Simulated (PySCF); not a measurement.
C4H14Al2O2, neutral, multiplicity 1. Atoms are numbered in the order given.

```xyz
22

Al     0.0000     0.0000     1.4304
Al     0.0000     0.0000    -1.4304
O     -1.2129     0.1209     0.0000
H     -1.9729     0.7085     0.0000
C      0.0744     1.7208     2.3627
H      0.9155     1.7624     3.0757
H      0.1980     2.5667     1.6659
H     -0.8393     1.9118     2.9523
C     -0.0744    -1.7208     2.3627
H      0.8393    -1.9118     2.9523
H     -0.9155    -1.7624     3.0757
H     -0.1980    -2.5667     1.6659
O      1.2129    -0.1209     0.0000
H      1.9729    -0.7085     0.0000
C      0.0744     1.7208    -2.3627
H      0.9155     1.7624    -3.0757
H     -0.8393     1.9118    -2.9523
H      0.1980     2.5667    -1.6659
C     -0.0744    -1.7208    -2.3627
H      0.8393    -1.9118    -2.9523
H     -0.1980    -2.5667    -1.6659
H     -0.9155    -1.7624    -3.0757
```
Charge 0, spin multiplicity 1.

Geometry: PBE0-D3(BJ)/def2-SVP. The isomer is the one that the SMILES or the coordinates give; other isomers of the formula were not compared. Other conformers were not sampled.

Level of theory: PBE0/pcSseg-1 (PySCF).

GIAO shieldings, no solvent; atoms alike by connectivity are averaged. δ = σ(ref) − σ: ¹⁷O against H2O (σ = 334.2 ppm); ¹H against TMS (σ = 31.56 ppm); ¹³C against TMS (σ = 186.3 ppm), references at their B3LYP-D3(BJ)/def2-TZVP geometries, non-relativistic.

```json
[
 {"atoms": "O3, O13", "nucleus": "¹⁷O", "count": "2", "δ (ppm)": "51.5"},
 {"atoms": "H4, H14", "nucleus": "¹H", "count": "2", "δ (ppm)": "1.64"},
 {"atoms": "H6, H7, H8, H10, H11, H12, H16, H17, H18, H20, H21, H22", "nucleus": "¹H", "count": "12", "δ (ppm)": "…"},
 {"atoms": "C5, C9, C15, C19", "nucleus": "¹³C", "count": "4", "δ (ppm)": "…"}
]
```

Problem. What belongs in the gaps? (Estimate from the structure and the level; the computed values follow.)

Solution. 
- C5, C9, C15, C19, δ (ppm): -9.8
- H6, H7, H8, H10, H11, H12, H16, H17, H18, H20, H21, H22, δ (ppm): -0.35
